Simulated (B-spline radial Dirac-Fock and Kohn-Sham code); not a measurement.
**Magnetic form factor of the 5f shell of Am³⁺**

System: americium as Am³⁺, 1s2 2s2 2p6 3s2 3p6 3d10 4s2 4p6 4d10 4f14 5s2 5p6 5d10 5f6 6s2 6p6.

The computed values come from a radial B-spline solver: configuration-average Dirac-Fock orbitals. ⟨j_K⟩ is the integral of the 5f radial density with the spherical Bessel function j_K(4πsr), s = sin θ/λ.

```
s (Å⁻¹)     ⟨j0⟩     ⟨j2⟩    ⟨j4⟩    ⟨j6⟩  tabulated ⟨j0⟩
      0   1.0000   0.0000  0.0000  0.0000          0.9998
   0.07   0.9369   0.0248  0.0003  0.0000          0.9371
   0.09   0.8981   0.0396  0.0008  0.0000          0.8986
   0.11   0.8523   0.0567  0.0017  0.0000          0.8529
   0.14   0.7735   0.0849  0.0041  0.0002          0.7740
   0.17   0.6869   0.1138  0.0079  0.0004          0.6873
   0.21   0.5676   0.1498  0.0156  0.0012          0.5675
   0.26   0.4245   0.1852  0.0287  0.0033          0.4243
   0.33   0.2549   0.2116  0.0510  0.0089          0.2553
   0.41   0.1169   0.2105  0.0760  0.0187          0.1181
   0.51   0.0202   0.1783  0.0984  0.0336          0.0203
   0.64  -0.0217   0.1182  0.1077  0.0516         -0.0227
    0.8  -0.0147   0.0540  0.0949  0.0646         -0.0136
      1   0.0102   0.0094  0.0631  0.0648          0.0108
   1.25   0.0241  -0.0044  0.0272  0.0495          0.0221
   1.56   0.0188   0.0022  0.0040  0.0262               –
```

Radial moments of the shell: ⟨r²⟩ = 1.817, ⟨r⁴⟩ = 6.505, ⟨r⁶⟩ = 42.16 in powers of bohr. Tabulated ⟨j0⟩: the fit in Brown, International Tables for Crystallography C, 4.4.5, itself from free-ion calculations whose configuration may differ.
